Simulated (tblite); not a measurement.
Parent: `[OH:1][SiH:2]([OH:3])[C@@H:4]1[CH2:5][SiH2:6]1` with H–O1–Si2–O3 29°, O1–Si2–O3–H 170°, O1–Si2–C4–C5 169°, C2H8O2Si2.

The geometries are computed with GFN2-xTB (gas phase). One conformer each, not checked by frequencies here.

| coordinate of the parent | value |
| --- | --- |
| O1–Si2 | 1.623 Å |
| Si2–O3 | 1.639 Å |
| Si2–C4 | 1.876 Å |
| C4–C5 | 1.543 Å |
| C5–Si6 | 1.878 Å |
| C4–Si6 | 1.885 Å |
| O1–Si2–O3 | 105.5° |
| O1–Si2–C4 | 107.3° |
| O3–Si2–C4 | 113.2° |
| Si2–C4–C5 | 118.2° |
| Si2–C4–Si6 | 124.4° |
| C5–C4–Si6 | 65.6° |
| C4–C5–Si6 | 66.0° |
| C4–Si6–C5 | 48.4° |

How does the shared frame change in `[OH:1][SiH:2]([OH:3])[C@@H:4]1[CH2:5][Si@@H:6]1[C:7]([F:8])([F:9])[F:10]` with H–O1–Si2–O3 -42°, O1–Si2–O3–H 176°, O1–Si2–C4–C5 20°, C3H7F3O2Si2? Atoms pair as O1 = O3, Si2 = Si2, O3 = O1, C4 = C4, C5 = C5, Si6 = Si6 (parent first).

```
    parent    relative  value in the relative  change
    O1–Si2      O3–Si2                1.628 Å  +0.005
    Si2–O3      Si2–O1                1.610 Å  -0.029
    Si2–C4      Si2–C4                1.906 Å  +0.030
     C4–C5       C4–C5                1.555 Å  +0.012
    C5–Si6      C5–Si6                1.872 Å  -0.006
    C4–Si6      C4–Si6                1.881 Å  -0.004
 O1–Si2–O3   O3–Si2–O1                 107.7°    +2.2
 O1–Si2–C4   O3–Si2–C4                 109.6°    +2.3
 O3–Si2–C4   O1–Si2–C4                 111.9°    -1.3
 Si2–C4–C5   Si2–C4–C5                 118.4°    +0.2
Si2–C4–Si6  Si2–C4–Si6                 126.9°    +2.5
 C5–C4–Si6   C5–C4–Si6                  65.2°    -0.4
 C4–C5–Si6   C4–C5–Si6                  65.8°    -0.2
 C4–Si6–C5   C4–Si6–C5                  48.9°    +0.5
```

Of the parent's bonds, Si2–O3 and Si2–C4 change most and about equally (-0.029 to +0.030 Å). Bonds of the relative outside the shared frame: Si6–C7 1.940, C7–F8 1.350, C7–F9 1.350, C7–F10 1.349 Å. Point group C1 → C1.

How does the shared frame change in `[OH:1][SiH:2]([OH:3])[C@@H:4]1[CH2:5][Si@@H:6]1[CH:7]1[CH2:8][CH2:9]1` with H–O1–Si2–O3 -37°, O1–Si2–O3–H -170°, O1–Si2–C4–C5 94°, C5–Si6–C7–C8 110°, C5H12O2Si2? Atoms pair as O1 = O1, Si2 = Si2, O3 = O3, C4 = C4, C5 = C5, Si6 = Si6 (parent first).

```csv
parent,relative,value in the relative,change
O1–Si2,O1–Si2,1.624 Å,+0.001
Si2–O3,Si2–O3,1.638 Å,-0.001
Si2–C4,Si2–C4,1.878 Å,+0.002
C4–C5,C4–C5,1.547 Å,+0.004
C5–Si6,C5–Si6,1.878 Å,0.000
C4–Si6,C4–Si6,1.888 Å,+0.003
O1–Si2–O3,O1–Si2–O3,104.8°,-0.7
O1–Si2–C4,O1–Si2–C4,108.2°,+0.9
O3–Si2–C4,O3–Si2–C4,112.8°,-0.4
Si2–C4–C5,Si2–C4–C5,118.8°,+0.6
Si2–C4–Si6,Si2–C4–Si6,125.3°,+0.9
C5–C4–Si6,C5–C4–Si6,65.4°,-0.2
C4–C5–Si6,C4–C5–Si6,66.1°,+0.1
C4–Si6–C5,C4–Si6–C5,48.5°,+0.1
```

Of the parent's bonds, C4–C5 and C4–Si6 change most and about equally (+0.003 to +0.004 Å). Bonds of the relative outside the shared frame: Si6–C7 1.870, C7–C8 1.503, C8–C9 1.491, C7–C9 1.503 Å. Point group C1 → C1.

Cost: 3 timed runs behind this (GFN2-xTB geometry optimisation; inputs of 14 to 21 atoms) took 0.32 to 2.7 s of wall time each, on one thread of Arm Neoverse N1 or Arm Neoverse V2. The hosts were shared with other jobs, which can slow a run.
